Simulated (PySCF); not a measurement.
C₂H₆N (SMILES C[CH-]N), charge -1, singlet, at a GFN2-xTB geometry.

Input for PySCF:
```python
from pyscf import gto, scf, solvent

mol = gto.M(
    atom='''
C     1.173794   -0.298885   -0.030648
C    -0.000619    0.690498   -0.119470
N    -1.281756   -0.073605    0.018756
H     2.131807    0.237138    0.010824
H     1.167587   -1.007128    0.848546
H     1.205745   -0.944680   -0.924685
H     0.048015    1.289231    0.846587
H    -1.253289   -0.753268    0.806942
H    -1.366625   -0.655738   -0.818802
''',
    basis='def2-svp',
    charge=-1,
    spin=0,
    verbose=4,
)

mf = scf.RHF(mol)
mf = mf.PCM()
mf.with_solvent.method = 'IEF-PCM'
mf.with_solvent.eps = 2.3741
mf.kernel()
```

Problem. Estimate the Mulliken (on the basis functions themselves) charges in atom order that HF/def2-SVP, IEF-PCM(toluene) in PySCF returns for this input.

Solution. C1 -0.02, C2 -0.37, N3 -0.41, H4 -0.04, H5 -0.09, H6 -0.05, H7 -0.12, H8 0.04, H9 0.07

Problem. What is the computed number of basis functions (HF/def2-SVP, IEF-PCM(toluene))?

Solution. 72

Problem. Roughly what does it cost on one core?

Solution. roughly 21 core-seconds.
